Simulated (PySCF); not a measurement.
Bonds (- single, = double, # triple, : aromatic): C1-C2, C2-C3, C3=C4, C4-C5, C5-C6, C6=C7, C7-C8, C8-C3. C1 carries H9, H10, H11; C2 carries H12, H13; C4 carries H14; C5 carries H15, H16; C6 carries H17; C7 carries H18; C8 carries H19, H20.

Geometry: PBE0-D3(BJ)/def2-SVP; GIAO absolute shieldings from PySCF 2.14.0 with density-fitted response routines, gas phase, non-relativistic, averaged over equivalent atoms.

At PBE0/pcSseg-1 (196 basis functions, 47 s wall time on 1 thread of an Arm Neoverse N1, shared host):
| atoms | σ (ppm) |
| --- | --- |
| C3 | 40.7 |
| C7 | 52.2 |
| C6 | 52.4 |
| C4 | 57.9 |
| C2 | 148.6 |
| C5 | 153.8 |
| C8 | 154.2 |
| C1 | 169.6 |
| H18 | 25.41 |
| H17 | 25.44 |
| H14 | 25.66 |
| H15/H16 | 28.47 |
| H19/H20 | 28.65 |
| H12/H13 | 29.34 |
| H9/H10/H11 | 30.30 |

Problem. Estimate the result of repeating the calculation with CAM-B3LYP/pcSseg-1.

Solution. 
```csv
atoms,σ at CAM-B3LYP/pcSseg-1,change
C3,35.1,-5.6
C7,47.5,-4.7
C6,47.5,-4.9
C4,53.5,-4.4
C2,146.9,-1.7
C5,152.9,-0.9
C8,153.0,-1.2
C1,167.7,-1.9
H18,25.53,+0.12
H17,25.56,+0.12
H14,25.77,+0.11
H15/H16,28.65,+0.18
H19/H20,28.81,+0.16
H12/H13,29.43,+0.09
H9/H10/H11,30.34,+0.04
```

The largest change is at C3 (fully substituted alkene carbon). Cost: 196 basis functions, 60 s wall time on 1 thread of an Arm Neoverse N1, shared host. The order of the carbon signals changes between the two levels.
